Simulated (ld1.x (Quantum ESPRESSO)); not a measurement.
Logarithmic derivatives: Ag (Z = 47), PAW

- Element: Ag (Z = 47)
- Generator: ld1.x (Quantum ESPRESSO) 7.5
- Type: PAW
- Functional: PBE
- Relativity: scalar-relativistic
- Frozen core: [Ar] 3d10
- Valence charge: 19
- Reference configuration: 4s2 4p6 4d10 5s0 5p0 (charge +1)
- Partial waves: 4s (bound): rcut 1.40, rcutus 1.85 bohr; 5s (bound, empty): rcut 1.40, rcutus 1.85 bohr; 4p (bound): rcut 1.70, rcutus 1.85 bohr; 5p (bound, empty): rcut 1.70, rcutus 1.85 bohr; 4d (bound): rcut 1.35, rcutus 1.65 bohr; 4d channel at 1 Ry: rcut 1.35, rcutus 1.65 bohr
- Local potential: all-electron potential smoothed inside 1.55 bohr (lloc = -1)
- Core correction: Bessel-smoothed model core, default radius (core density twice the valence density)
- Augmentation charge: PSQ, inside the norm-conserving radii

The phase is arctan(r·u′/u) with u = r·R(r), unwrapped; energies in Ry, scanned from -10 to 5 Ry. A pole is an energy at which the radial function vanishes at the test radius. The pseudo phase is shifted by a multiple of π to meet the all-electron one at the reference energy, and phase errors are pseudo minus all-electron; the curves can meet again beyond the range given. Levels narrower than the energy grid can be missing from the lists of poles.

| channel | radius (bohr) | reference energy (Ry) | poles, all-electron | poles, pseudo | unbroken range about the reference energy with phases within 0.05 rad | phase error 1 Ry above the reference energy (rad) |
| --- | --- | --- | --- | --- | --- | --- |
| s | 2.00 | -0.83 | -7.48 | -7.48 | the whole range | +0.003 |
| p | 2.00 | -0.46 | -4.68 | -4.66, -1.06, 3.29 | -0.8 to 0.0 | -0.288 |
| d | 2.00 | -1.15 | -0.34 | -0.34 | the whole range | +0.000 |

The ghost test of this file was not conclusive. Its overlap operator is not positive definite in a basis up to 400 Ry (lowest eigenvalue s -0.0039, p -6.01), so the file is unfit for use: the generalised eigenproblem breaks down once the basis is large enough, and its test numbers describe a broken file.

Phases in the d channel:

```
E (Ry)  all-electron  pseudo
-10.00         1.407   1.407
 -9.52         1.403   1.403
 -9.04         1.398   1.398
 -8.56         1.392   1.392
 -8.08         1.386   1.386
 -7.60         1.380   1.380
 -7.12         1.373   1.372
 -6.64         1.364   1.364
 -6.16         1.355   1.354
 -5.68         1.343   1.343
 -5.20         1.330   1.330
 -4.72         1.313   1.313
 -4.24         1.293   1.293
 -3.76         1.266   1.265
 -3.28         1.226   1.226
 -2.80         1.165   1.165
 -2.32         1.047   1.047
 -1.84         0.726   0.726
 -1.36        -0.501  -0.502
 -0.88        -1.333  -1.333
 -0.40        -1.554  -1.554
  0.08        -1.657  -1.657
  0.56        -1.726  -1.726
  1.04        -1.784  -1.784
  1.52        -1.843  -1.843
  2.00        -1.912  -1.912
  2.48        -2.003  -2.003
  2.96        -2.139  -2.140
  3.44        -2.368  -2.370
  3.92        -2.783  -2.790
  4.40        -3.396  -3.408
  4.88        -3.901  -3.912
```

Time and hardware: the calculation behind this took 1.5 s of wall time on one thread (processor not recorded).
